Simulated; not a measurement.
Results of a calculation; reference values are marked as such.
Ionisation ladder of niobium, from Nb22+ to Nb40+. Each ion is in the ground configuration listed by NIST, and IE = E(next ion) - E(this ion), with E = 0 for the bare nucleus. Code: a radial shooting solver on a logarithmic mesh with Libxc functionals. Model: scalar-relativistic Kohn-Sham, PBE, spin-polarised, spherical densities, finite nucleus; open shells are filled with parallel spins first (spin-orbit coupling, left out, can overturn this in heavy ions); Fermi nuclear charge, rms radius 4.324 fm.

| species | configuration | E (hartree) | IE, Delta-SCF (eV) | -e(HOMO) (eV) | HOMO | <r> HOMO (bohr) | IE, NIST (eV) | kind | error (eV) |
|---|---|---|---|---|---|---|---|---|---|
| Nb22+ | [Ar] 3d1 | -3530.36544 | 999.32 | 968.59 | 3d up | 0.356 | 1000 | theory | -0.7 |
| Nb23+ | [Ar] | -3493.64102 | 1184.4 | 1156.6 | 3p | 0.390 | 1176 | semi-emp. | +8.4 |
| Nb24+ | [Ne] 3s2 3p5 | -3450.11666 | 1240.4 | 1212.7 | 3p down | 0.386 | 1231 | semi-emp. | +9.8 |
| Nb25+ | [Ne] 3s2 3p4 | -3404.53274 | 1295.9 | 1268.6 | 3p down | 0.382 | 1294 | semi-emp. | +2.2 |
| Nb26+ | [Ne] 3s2 3p3 | -3356.90805 | 1370.3 | 1341.2 | 3p up | 0.378 | 1368 | semi-emp. | +2.3 |
| Nb27+ | [Ne] 3s2 3p2 | -3306.55111 | 1429.0 | 1400.0 | 3p up | 0.374 | 1439 | semi-emp. | -10.0 |
| Nb28+ | [Ne] 3s2 3p1 | -3254.03659 | 1487.1 | 1458.5 | 3p up | 0.371 | 1488 | semi-emp. | -0.9 |
| Nb29+ | [Ne] 3s2 | -3199.38715 | 1626.2 | 1599.8 | 3s | 0.380 | 1626 | semi-emp. | +0.3 |
| Nb30+ | [Ne] 3s1 | -3139.62622 | 1689.9 | 1663.2 | 3s up | 0.377 | 1685.0 | semi-emp. | +4.9 |
| Nb31+ | [Ne] | -3077.52460 | 4050.8 | 3969.7 | 2p | 0.134 | 4020 | semi-emp. | +30.7 |
| Nb32+ | [He] 2s2 2p5 | -2928.66083 | 4214.8 | 4133.8 | 2p down | 0.133 | 4187 | semi-emp. | +27.8 |
| Nb33+ | [He] 2s2 2p4 | -2773.76947 | 4377.1 | 4297.4 | 2p down | 0.132 | 4369 | semi-emp. | +8.1 |
| Nb34+ | [He] 2s2 2p3 | -2612.91464 | 4599.4 | 4513.6 | 2p up | 0.130 | 4540 | semi-emp. | +59.4 |
| Nb35+ | [He] 2s2 2p2 | -2443.89156 | 4772.3 | 4686.7 | 2p up | 0.129 | 4815 | semi-emp. | -42.7 |
| Nb36+ | [He] 2s2 2p1 | -2268.51391 | 4943.1 | 4859.0 | 2p up | 0.127 | 5011 | semi-emp. | -67.9 |
| Nb37+ | [He] 2s2 | -2086.85754 | 5268.0 | 5203.8 | 2s | 0.147 | 5265 | semi-emp. | +3.0 |
| Nb38+ | [He] 2s1 | -1893.26354 | 5434.5 | 5369.6 | 2s up | 0.146 | 5426.1 | theory | +8.4 |
| Nb39+ | [He] | -1693.55030 | 22683 | 22424 | 1s | 0.0358 | 22648.0 | theory | +35.3 |
| Nb40+ | 1s1 | -859.95108 | 23400 | 23137 | 1s up | 0.0355 | 23388.9 | theory | +11.6 |

Reference values: NIST Atomic Spectra Database (exp. = measured, semi-emp. = semi-empirical, theory = theoretical value adopted there). Errors are taken from the NIST values before rounding. The ionisation energy per charge of the ion left behind rises most, in proportion, at Nb39+ ([He]), from 139.35 to 567.08 eV. Against the entries that are not theoretical the mean signed error is +0.1 % and the largest -1.4 %. Open shells are spherical and high-spin; term and fine-structure splittings are not resolved.

Timing: 19 timed runs behind this took 0.03 to 0.13 s of wall time each (median 0.09 s), on one thread (processor not recorded).
